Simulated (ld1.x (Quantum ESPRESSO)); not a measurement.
# francium: ultrasoft pseudisation with LDA (PZ), scalar-relativistic reference atom.

```
Element                 : francium
Generator               : ld1.x (Quantum ESPRESSO) 7.5
Type                    : ultrasoft
Functional              : LDA (PZ)
Relativity              : scalar-relativistic
Frozen core             : [Xe] 4f14 5d10
Valence charge          : 9
Reference configuration : 6s2 6p6 6d0 7s1 7p0
Partial waves           : 6s (bound): rcut 2.25, rcutus 2.45 bohr; 7s (bound): rcut 2.25, rcutus 2.45 bohr; 6p (bound): rcut 3.65, rcutus 4.35 bohr; 7p (bound, empty): rcut 3.65, rcutus 4.35 bohr; 6d (bound, empty): rcut 4.10, rcutus 4.65 bohr; 6d channel at 0.8 Ry: rcut 4.10, rcutus 4.65 bohr; 5f channel at 0.2 Ry: rcut 3.60, rcutus 4.75 bohr; 5f channel at 0.9 Ry: rcut 3.60, rcutus 4.75 bohr
Local potential         : all-electron potential smoothed inside 2.70 bohr (lloc = -1)
Core correction         : none
Augmentation charge     : PSQ, inside the norm-conserving radii
```

Poles of the logarithmic derivatives, all-electron (AE) and pseudo (PS). s: poles at 0.3, 2.6 (AE) and 0.3, 2.4, 3.9 (PS) Ry. p: poles at -0.9, 0.9, 3.5 (AE) and -0.9, -0.8, 0.7, 3.4 (PS) Ry. d: poles at 0.3, 2.0, 4.8 (AE) and -2.4, 0.3, 2.0 (PS) Ry. f: poles at 0.6, 1.7, 3.8 (AE) and 0.6, 1.6, 4.1 (PS) Ry. Test radius 5.16 bohr.

* Configuration tests: test run stopped at test 1 of 9 (negative rho)
* Lowest eigenvalue of the overlap operator: -0.57 (p channel); it is negative, so in a basis up to 400 Ry S is not positive definite and the file is unfit for use
* Density cutoff estimated by the generator: 83 Ry

The ghost test of this file was not conclusive. Its overlap operator is not positive definite in a basis up to 400 Ry (lowest eigenvalue p -0.57, d -0.35), so the file is unfit for use: the generalised eigenproblem breaks down once the basis is large enough, and its test numbers describe a broken file.

Run time: the calculation behind this needed 1.4 s of wall time on one thread (processor not recorded).
